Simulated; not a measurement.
Results of a calculation; reference values are marked as such.
Problem. Species: the polonium ion Po4+. Configuration: [Hg]. Level of theory: scalar-relativistic Kohn-Sham, PBE, spin-polarised, spherical densities, point nucleus (a radial shooting solver on a logarithmic mesh with Libxc functionals). Some entries of the table are withheld. Estimate them.

orbital,occ.,eigenvalue (hartree),<1/r> (bohr^-1)
1s,2,-3429.888,105.4
2s,2,-620.2605,24.76
2p,6,(1),21.54
3s,2,-151.6798,9.170
3p,6,-125.7452,8.241
3d,10,-100.1494,(2)
4s,2,-36.43272,3.961
4p,6,-27.93978,3.546
4d,10,-18.37107,3.193
4f,14,-7.86755,(3)
5s,2,-7.81394,1.694
5p,6,-5.39613,1.455
5d,10,(4),(5)
6s,2,-1.97907,(6)
6p,0,-1.44537,0.5607

Solution. 
(1) 2p eigenvalue (hartree): -529.1304
(2) 3d <1/r> (bohr^-1): 7.718
(3) 4f <1/r> (bohr^-1): 2.815
(4) 5d eigenvalue (hartree): -2.70023
(5) 5d <1/r> (bohr^-1): 1.131
(6) 6s <1/r> (bohr^-1): 0.6850

Time and hardware: the calculation behind this took 0.36 s on one thread (processor not recorded).
